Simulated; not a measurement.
input.yaml

```yaml
crystal:
  periodic: [false, false, false]
  atoms:
    - { symbol: W, position_ang: [0.0, 0.0, 0.0] }
    - { symbol: Cl, position_ang: [0.0, 0.0, 2.74] }
    - { symbol: F, position_ang: [1.85, 0.0, 0.0] }
    - { symbol: F, position_ang: [0.0, 1.85, 0.0] }
    - { symbol: F, position_ang: [-1.85, 0.0, 0.0] }
    - { symbol: F, position_ang: [0.0, -1.85, 0.0] }
    - { symbol: F, position_ang: [0.0, 0.0, -1.85] }
    - { symbol: F, position_ang: [1.4129, 1.4719, 0.6779] }
    - { symbol: H, position_ang: [1.0415, 1.085, 1.856] }
basis:
  gaussian: { orbitals: def2-SVP }
hamiltonian:
  xc: lda
relax:
  f_tol: 0.15
  max_steps: 25
  restrain:
    - { distance: [0, 7], at: 1.85, k: 30.0 }
    - { distance: [8, 1], at: 1.37, k: 30.0 }
    - { distance: [0, 1], at: 3.59, k: 30.0 }
    - { distance: [8, 7], at: 2.12, k: 30.0 }
```

Launched with:

```bash
$ dft run input.yaml --threads 4 --pin off --max-ram 5120MiB --backend cpu --events-out ev --progress --plain --runs-dir out
```

Hardware: 4 threads of Arm Neoverse V2, with other jobs on the host.

**Question.** Roughly how long does this run take, and how much memory?

**Answer.** 15 s, with a peak of 0.21 GiB, for 12 ionic steps.
